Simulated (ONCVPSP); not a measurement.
# Configuration tests for bismuth (Bi) (ONCV)

bismuth (Bi), optimised norm-conserving Vanderbilt (ONCV), made with ONCVPSP 4.0.1 (PBE, fully relativistic). Core [Xe] 4f14 5d10, reference 6s2 6p1 (charge +2). Waves: 6s: rc 2.00 bohr, ncon 4, nbas 8, qcut 2.8 1/bohr, 2 projectors, debl 0.4 Ha; 6p: rc 2.00 bohr, ncon 4, nbas 7, qcut 4.1 1/bohr, 1 projector. Local part: polynomial inside 1.40 bohr (lpopt 5, dvloc0 1 Ha). Core correction: Teter function fitted to the true core (icmod 2), fcfact 0.6.

Open shells are filled in proportion to 2j + 1.

In the s channel the program set the typed energies aside and used -1.127, 0.250 Ha.

Energies are relative to the spin-unpolarised reference configuration 6s2 6p1; without spin polarisation the order of configurations can differ from experiment. Not all tests gave a result: 1 of 4 tests not solved or not reliable.

```json
{"valence configuration": "6s2 6p3", "charge": "0", "ΔE all-electron (eV)": "-23.485", "error AE − PS (meV)": "-69"}
{"valence configuration": "6s2 6p2", "charge": "+1", "ΔE all-electron (eV)": "-15.425", "error AE − PS (meV)": "-27"}
{"valence configuration": "6s1 6p4", "charge": "0", "ΔE all-electron (eV)": "-13.627", "error AE − PS (meV)": "-10"}
```

Note: ghosts flagged at negative energy: s at -67.2 eV, p3/2 at -46.8 eV, p1/2 at -30.6 eV; no localised positive-energy state flagged. A true bound ghost makes a file unfit for plane-wave use.

Cost: the ONCVPSP run behind this took 3.1 s (wall time) on one thread (processor not recorded). Command: `oncvpspr.x < Bi.dat > Bi.out`.
